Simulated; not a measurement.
Results at the PBE0-D4/def2-TZVP geometry: LUMO energy (PBE0/def2-TZVPP) 0.10 eV; LUMO energy (ωB97M-V/def2-TZVPP) 2.06 eV; LUMO energy (PBE/def2-TZVPP) -0.91 eV.

Q: Which molecule gave them?
A. `OBC(F)Cl`
B. `BC(O)[SiH3]`
C. `[F][GeH]1[CH2][CH2]1`
D. `N=C(F)[SiH3]`

A: C. The others give `BC(O)[SiH3]`: -1.20, 0.69, -2.14; `N=C(F)[SiH3]`: -0.87, 1.33, -1.90; `OBC(F)Cl`: -0.89, 1.13, -1.90.

Wall-clock times of runs on species here: PBE0-D4/def2-TZVP vibrational analysis (3 runs), 77 s to 3.1 min each. They ran on 2 threads of Arm Neoverse V1 or Arm Neoverse V2. Shared hosts; development build.
